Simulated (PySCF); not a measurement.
Th(88+): ionisation energy

Th(88+) 1s2 (1S) → Th(89+) 1s1 (2S), as a difference of total energies. Computed with PySCF 2.14 in an even-tempered Gaussian basis (16 s from 320 bohr⁻², ratio 2.2; 7 p from 480 bohr⁻², ratio 2.4; 4 d from 1400 bohr⁻², ratio 2.4; 3 f from 2200 bohr⁻², ratio 2.4; 3 g from 3300 bohr⁻², ratio 2.4), with scalar relativity by spin-free X2C-1e. Correlated levels: nothing frozen; virtual orbitals above 40 to 60 times the deepest correlated orbital energy dropped. The calculations carry no spin-orbit coupling.

```json
{"method": "UHF", "ionisation energy (eV)": "123470.3"}
{"method": "MP2 (all electrons)", "ionisation energy (eV)": "123472.9"}
{"method": "SCS-MP2 (all electrons)", "ionisation energy (eV)": "123473.4"}
{"method": "CCSD (all electrons)", "ionisation energy (eV)": "123472.9"}
```

Problem. How much does correlation contribute at MP2 (all electrons)?

Solution. 123472.9 − (123470.3) = 2.6 eV, measured against UHF.

For this ion Breit and QED terms and the two-electron picture change, all absent here, outweigh the differences among the correlated methods.

With two correlated electrons CCSD is exact in that space.

For comparison: 123091 ± 0.6 eV (theoretical estimate listed by NIST; NIST Atomic Spectra Database, ionization energies).
